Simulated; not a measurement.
Rg40+, 71 electrons, occupied as [Kr] 4d10 4f14 5s1 5p6 5d(3/2: 4, 5/2: 0) (not the ground configuration). Calculated with a radial shooting solver on a logarithmic mesh with Libxc functionals: Dirac Kohn-Sham, BLYP, spin-unpolarised, spherical densities, finite nucleus; Fermi nuclear charge, rms radius 6.05 fm (estimated from 0.836 A^(1/3) + 0.57 fm).

Normalised radial functions P(r) = r R(r) (large component), r in bohr:

```
   r/bohr * 5p1/2 (the largest magnitude, 1.66, reaches the edge; | marks zero)
0.0006681                             |*
0.0009887                             | *
 0.001463                             | *
 0.002148                             |  *
 0.003179                             |   *
 0.004705                             |    *
 0.006963                             |      *
  0.01031                             |        *
  0.01525                             |         *
  0.02257                             |       *
  0.03314                             | *
  0.04904                     *       |
  0.07258                *            |
   0.1074                           * |
    0.159                             |                *
   0.2352                             |        *
   0.3482       *                     |
   0.5111  *                          |
   0.7564                     *       |
    1.119                            *|
    1.657                             *
```

5p1/2: eigenvalue -1861.2 eV, 3 radial nodes at r = 0.0365, 0.112, 0.265 bohr, <r> = 0.443 bohr, 90 % of the charge inside 0.622 bohr.

Cost: the calculation behind this took 0.19 s of wall time on one thread (processor not recorded).
